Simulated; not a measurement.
`FBN[CH2][SnH3]` + `BN` → `NBBF` + `N[CH2][SnH3]`  (formal exchange of groups at a B–N bond)

Gas-phase electronic energies from the program, PBE0-D4/def2-TZVP geometries. CCSD(T)/CBS is the MP2 limit (def2-TZVPP, def2-QZVPP) plus CCSD(T) − MP2 in def2-TZVPP, frozen cores. This one scheme is used for every species. Functionals use def2-TZVPP. HSE06 is defined as in plane-wave codes. def2 core potentials past Kr. For Sn outer-core shells are correlated without core-valence functions, which leaves a few kJ/mol of doubt a bond. Each species was taken in one conformer, which may not be the lowest.

Is it downhill or uphill in electronic energy at CCSD(T)/CBS, and by how much? (An estimate is asked.)

The calculation gave: Uphill: ΔE = +175.3 kJ/mol.

What do these levels give: LDA (SPW92), PBE0-D4, HSE06-D4, BHLYP-D4, ωB97X-V, PBE, r2SCANh, RPA@PBE/def2-TZVPP, SCS-MP2/def2-TZVPP, CCSD(T)/def2-TZVPP, MP2/CBS(def2), CCSD/CBS(def2)? (Estimate.)

Computed: LDA (SPW92) 186.0, PBE0-D4 175.8, HSE06-D4 175.9, BHLYP-D4 184.3, ωB97X-V 173.9, PBE 171.4, r2SCANh 181.4, RPA@PBE/def2-TZVPP 169.9, SCS-MP2/def2-TZVPP 180.1, CCSD(T)/def2-TZVPP 176.3, MP2/CBS(def2) 182.6, CCSD/CBS(def2) 174.9 kJ/mol.

Largest T1 diagnostic among the species: 0.015.

At CCSD(T), def2-SVP lies +13.3 kJ/mol from the extrapolated value and def2-TZVPP +1.0 kJ/mol. From BLYP to BHLYP (50 % exact exchange), in def2-TZVPP and without D4, ΔE moves by +6.7 kJ/mol. Leaving LDA and LC-ωPBE aside and taking each functional with its dispersion term where it has one, the values, not all of them listed here, spread over 13.2 kJ/mol, from revPBE-D4 to BHLYP-D4. LDA lies +14.7 kJ/mol from PBE without D4.

Wall-clock times of runs on species here (6 to 12 atoms): HSE06-D4/def2-TZVPP single point, 0.65 s on 2 threads; BHLYP-D4/def2-TZVPP single point (4 runs), 0.6 to 3.8 s each on 2 to 4 threads; MP2/def2-QZVPP single point (3 runs), 13 to 55 s each on 2 to 4 threads; PBE0-D4/def2-TZVP vibrational analysis (4 runs), 9 s to 3.5 min each on 2 to 4 threads. They ran on various Arm Neoverse and Intel Xeon processors (where recorded). Some hosts were shared with other jobs. The program was a development build.
